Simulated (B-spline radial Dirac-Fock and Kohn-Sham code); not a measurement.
## Core and valence levels of Ac⁵³⁺

System: the Ac⁵³⁺ ion in the configuration 1s2 2s2 2p6 3s2 3p6 3d10 4s2 4p6; nuclear rms radius 5.6697 fm (A = 227).

The run's input, task.json:

```json
{"items": [{
  "Z": 89,
  "q": 53,
  "cfg": [[1, 0, 2], [2, 0, 2], [2, 1, 6], [3, 0, 2], [3, 1, 6], [3, 2, 10], [4, 0, 2], [4, 1, 6]],
  "A": 227,
  "rrms": 5.6697,
  "do": ["binding"]
}]}
```

Command: `python xray_run.py task.json out`

Method: ΔSCF Dirac-Fock with Breit, self-energy and vacuum polarisation, finite nucleus, configuration average. Computed with a radial atomic solver. Correlation and solid-state effects are left out. Energies are counted from the vacuum level.

All terms are in eV, carry their sign (relaxation lowers the binding energy) and add up to the binding energy; ⟨r⟩ is the mean radius of the orbital in the initial state.

```
subshell  −ε (Koopmans)  relaxation    Breit      QED  binding energy  ⟨r⟩ (bohr)
      1s       110394.5      -63.70  -431.02  -227.61        109672.2       0.014
      2s        22874.8      -24.91   -53.78   -36.93         22759.2       0.059
   2p1/2        22114.8      -30.01   -87.13    -2.32         21995.4       0.048
   2p3/2        18855.4      -25.05   -48.26    -4.64         18777.4       0.058
      3s         7815.9       -5.66   -11.65    -8.97          7789.6       0.152
   3p1/2         7480.7       -6.56   -18.77    -0.83          7454.6       0.143
   3p3/2         6701.7       -5.25   -10.06    -1.29          6685.1       0.160
   3d3/2         6179.3       -7.15    -8.62     0.63          6164.2       0.138
   3d5/2         6018.6       -6.59    -5.89     0.22          6006.4       0.143
      4s         3685.6       -0.73    -3.81    -2.93          3678.2       0.307
   4p1/2         3525.2       -0.85    -5.99    -0.26               ?       0.302
   4p3/2         3268.7       -0.68    -3.19    -0.43          3264.4       0.326
```

**Question.** Which binding energy belongs in the row of 4p1/2?

**Answer.** 3518.1 eV, the sum of the terms in that row (to rounding).

For the deepest level, K (1s), the Breit terms make up -0.393 % of the binding energy, QED -0.208 % and orbital relaxation -0.058 %.

Spin-orbit splittings: 2p 3217.9 eV, 3p 769.5 eV, 3d 157.8 eV, 4p 253.7 eV.

Going to the tabulated ground configuration of the next ion removes an electron from N3 (4p3/2), computed at 3264.4 eV. NIST lists 3264 ± 5 eV as the ionisation energy of this species (theoretical), -0.45 eV from the computed value, within the stated uncertainty.
